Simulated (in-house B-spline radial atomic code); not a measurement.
Ionisation energies along the 74-electron series, configuration [Xe] 4f14 5d6, as differences of self-consistent energies. Dirac energy differences include first-order Breit, QED and recoil terms. NIST's values go from ground level to ground level; the uncertainty of those that are theory runs from under 0.1 % in few-electron ions to several per cent in heavy many-electron ones. Computed with a radial B-spline atomic code at the basis-set limit: Dirac-Hartree-Fock, average of the configuration, finite nuclei.

```
  ion  configuration after  ionisation energy (eV)  IE/(q+1)² (eV)  Breit and QED recoil part (eV)  tabulated value (eV)  computed minus tabulated (eV)
Cf24+        [Xe] 4f14 5d5                   668.9          1.0702                        -0.32642                   662                            6.9
Es25+        [Xe] 4f14 5d5                   712.1          1.0533                        -0.35882                   705                            7.1
Fm26+        [Xe] 4f14 5d5                   756.4          1.0376                        -0.39294                   749                            7.4
Md27+        [Xe] 4f14 5d5                       ?               ?                               ?                     ?                              ?
No28+        [Xe] 4f14 5d5                       ?               ?                               ?                     ?                              ?
Lr29+        [Xe] 4f14 5d5                   896.5         0.99609                        -0.50609                   888                            8.5
Rf30+        [Xe] 4f14 5d5                   945.5         0.98386                        -0.54752                   936                            9.5
```

Q: Fill in the row of Md27+.

A: ionisation energy (eV): 801.9; IE/(q+1)² (eV): 1.0229; Breit and QED recoil part (eV): -0.42884; tabulated value (eV): 794; computed minus tabulated (eV): 7.9.

Q: Fill in the row of No28+.

A: ionisation energy (eV): 848.6; IE/(q+1)² (eV): 1.0091; Breit and QED recoil part (eV): -0.46654; tabulated value (eV): 840; computed minus tabulated (eV): 8.6.

Where a p, d or f electron is removed, the computed value is a mean over both j, so it misses the tabulated one by a part of the spin-orbit splitting; averaging over terms and missing correlation add to the gap, relatively most at low charge.

Timing: 14 timed runs behind this needed 0.77 to 3.7 s of wall time each (median 1.1 s), on one thread (processor not recorded).
